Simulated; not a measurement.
Relaxation of Co2(CO)8 bridged (Co2C8O8) with RKS r2SCAN-D4/def2-SVP.

```sh
$ dft run in.yaml --threads 2 --pin off --events-out ev --progress --plain --max-ram 22528MiB --backend cuda --devices 0, --max-vram 18GiB
```

```yaml
crystal:
  periodic: [false, false, false]
  atoms:
    - {symbol: C, position_ang: [1.626640, -0.033170, 1.975160]}
    - {symbol: C, position_ang: [2.015280, 1.762380, -0.299010]}
    - {symbol: C, position_ang: [-0.130060, 1.916940, 1.689880]}
    - {symbol: C, position_ang: [-0.648060, 1.122640, -0.640950]}
    - {symbol: C, position_ang: [-0.742280, -1.020630, -2.377960]}
    - {symbol: C, position_ang: [-2.512100, -0.479600, -0.104470]}
    - {symbol: C, position_ang: [-0.763540, -2.436660, 0.178470]}
    - {symbol: C, position_ang: [1.114980, -0.846150, -0.349470]}
    - {symbol: Co, position_ang: [0.761020, 0.777160, 0.630680]}
    - {symbol: Co, position_ang: [-0.803800, -0.797490, -0.546540]}
    - {symbol: O, position_ang: [2.193000, -0.532370, 2.825890]}
    - {symbol: O, position_ang: [2.829010, 2.415580, -0.746690]}
    - {symbol: O, position_ang: [-0.677980, 2.655780, 2.359140]}
    - {symbol: O, position_ang: [-1.130360, 2.018570, -1.197910]}
    - {symbol: O, position_ang: [-0.802100, -1.251340, -3.488130]}
    - {symbol: O, position_ang: [-3.602400, -0.286210, 0.155500]}
    - {symbol: O, position_ang: [-0.744290, -3.487670, 0.613390]}
    - {symbol: O, position_ang: [2.017020, -1.497770, -0.676980]}
basis:
  gaussian: {orbitals: def2-SVP}
hamiltonian: {xc: r2scan, dispersion: d4}
scf: {lower_state_search: "off"}
output: {orbitals: {seedname: orbitals}}
relax: {f_tol: 0.03, max_steps: 70}
```

It took 12 s on 2 threads of AMD EPYC 7R13 on a shared host and a share (18 GiB) of an NVIDIA H100 80GB HBM3, peak host memory 0.99 GiB.

Positions (Å) and forces (eV/Å) at steps 1, 2, 3, 4, 5 of 5:

```xyz
18
step=1 energy=-99890.7305 eV
C     1.627   -0.033    1.975   -0.502    0.569   -0.722
C     2.015    1.762   -0.299   -1.216   -0.919    1.183
C    -0.130    1.917    1.690    0.604   -0.646   -0.539
C    -0.648    1.123   -0.641    0.508   -0.680    0.236
C    -0.742   -1.021   -2.378   -0.261    0.063    1.908
C    -2.512   -0.480   -0.104    0.968   -0.294   -0.279
C    -0.764   -2.437    0.178   -0.128    0.913   -0.445
C     1.115   -0.846   -0.349   -0.646    0.605    0.055
Co    0.761    0.777    0.631    0.481    0.358   -0.497
Co   -0.804   -0.797   -0.547    0.124   -0.012   -0.767
O     2.193   -0.532    2.826    0.524   -0.482    0.805
O     2.829    2.416   -0.747    0.739    0.584   -0.542
O    -0.678    2.656    2.359   -0.524    0.675    0.625
O    -1.130    2.019   -1.198   -0.480    0.789   -0.418
O    -0.802   -1.251   -3.488    0.032   -0.135   -1.075
O    -3.602   -0.286    0.155   -1.023    0.188    0.261
O    -0.744   -3.488    0.613    0.021   -0.962    0.423
O     2.017   -1.498   -0.677    0.777   -0.615   -0.213
18
step=2 energy=-99890.8337 eV
C     1.621   -0.024    1.969    0.017   -0.065    0.080
C     2.041    1.795   -0.231   -0.351   -0.267    0.412
C    -0.120    1.910    1.684   -0.070    0.040    0.062
C    -0.619    1.128   -0.686   -0.015    0.038   -0.029
C    -0.803   -1.073   -2.374   -0.111   -0.021    0.589
C    -2.501   -0.486   -0.109   -0.083    0.028    0.053
C    -0.766   -2.427    0.172    0.011   -0.079    0.063
C     1.131   -0.827   -0.396    0.033   -0.018   -0.019
Co    0.773    0.785    0.611    0.413    0.313   -0.391
Co   -0.795   -0.794   -0.570    0.078   -0.028   -0.643
O     2.179   -0.528    2.834   -0.017    0.039   -0.029
O     2.868    2.466   -0.649   -0.028   -0.024   -0.055
O    -0.676    2.644    2.368    0.039   -0.027   -0.019
O    -1.125    2.034   -1.225    0.015   -0.002   -0.017
O    -0.893   -1.328   -3.487    0.042    0.048    0.004
O    -3.597   -0.296    0.166    0.040   -0.026   -0.019
O    -0.754   -3.480    0.624   -0.018    0.042   -0.023
O     2.037   -1.499   -0.701    0.005    0.010   -0.020
18
step=3 energy=-99890.8542 eV
C     1.607   -0.055    1.971   -0.115    0.150   -0.137
C     2.035    1.798   -0.165    0.170    0.145   -0.071
C    -0.149    1.901    1.682    0.159   -0.153   -0.095
C    -0.570    1.114   -0.731   -0.130    0.287   -0.212
C    -0.846   -1.105   -2.337   -0.034   -0.060   -0.225
C    -2.498   -0.465   -0.090    0.211   -0.102   -0.056
C    -0.746   -2.423    0.198   -0.063    0.203   -0.096
C     1.131   -0.786   -0.450    0.309   -0.200   -0.143
Co    0.780    0.785    0.589   -0.106   -0.010    0.495
Co   -0.780   -0.786   -0.588   -0.306   -0.207    0.344
O     2.157   -0.546    2.846    0.007   -0.033    0.001
O     2.860    2.474   -0.587   -0.091   -0.076    0.041
O    -0.693    2.629    2.377   -0.032    0.011   -0.006
O    -1.043    2.015   -1.308   -0.008    0.002    0.007
O    -0.941   -1.355   -3.453    0.016    0.031    0.121
O    -3.595   -0.292    0.188   -0.012    0.031    0.009
O    -0.750   -3.473    0.656    0.027   -0.014    0.015
O     2.043   -1.431   -0.799   -0.001   -0.005    0.009
18
step=4 energy=-99890.8721 eV
C     1.586   -0.060    1.962    0.011    0.007   -0.024
C     2.040    1.803   -0.164    0.036    0.030   -0.006
C    -0.153    1.880    1.675    0.011    0.005   -0.023
C    -0.579    1.134   -0.746    0.025   -0.084    0.081
C    -0.850   -1.107   -2.343   -0.012   -0.019   -0.042
C    -2.479   -0.462   -0.079    0.013    0.007   -0.023
C    -0.741   -2.403    0.208    0.010    0.004   -0.024
C     1.152   -0.800   -0.460   -0.095    0.050    0.063
Co    0.782    0.787    0.590   -0.096   -0.087   -0.013
Co   -0.782   -0.788   -0.589    0.051    0.063    0.100
O     2.125   -0.575    2.832   -0.011    0.004    0.001
O     2.864    2.479   -0.585   -0.001    0.000    0.005
O    -0.721    2.599    2.362    0.003   -0.011    0.003
O    -1.063    2.036   -1.309   -0.013    0.059   -0.063
O    -0.946   -1.358   -3.458   -0.003   -0.002    0.004
O    -3.570   -0.269    0.214    0.008   -0.007    0.006
O    -0.726   -3.445    0.684   -0.006    0.010    0.005
O     2.061   -1.453   -0.793    0.067   -0.030   -0.050
18
step=5 energy=-99890.8744 eV
C     1.580   -0.067    1.958   -0.002   -0.010    0.008
C     2.041    1.806   -0.148    0.021    0.019   -0.005
C    -0.160    1.875    1.671   -0.012    0.000    0.007
C    -0.569    1.131   -0.756   -0.002   -0.017    0.023
C    -0.862   -1.118   -2.337   -0.007   -0.010   -0.025
C    -2.474   -0.455   -0.074   -0.007    0.005    0.011
C    -0.735   -2.398    0.214    0.003   -0.004    0.012
C     1.152   -0.791   -0.472   -0.020    0.003    0.020
Co    0.778    0.784    0.590   -0.006   -0.009   -0.024
Co   -0.780   -0.785   -0.584    0.021    0.018   -0.005
O     2.116   -0.583    2.830   -0.001    0.000    0.001
O     2.868    2.487   -0.555    0.001    0.001    0.002
O    -0.729    2.592    2.361    0.000    0.000    0.001
O    -1.036    2.030   -1.339   -0.006    0.019   -0.016
O    -0.969   -1.377   -3.448   -0.002   -0.002   -0.001
O    -3.564   -0.263    0.223   -0.001    0.000    0.001
O    -0.721   -3.439    0.692    0.000   -0.001    0.001
O     2.064   -1.430   -0.827    0.020   -0.010   -0.012
```

The restricted singlet is unstable towards broken spin symmetry in Hartree–Fock (as tested in another run); at r2SCAN-D4/def2-SVP this wasn't settled.
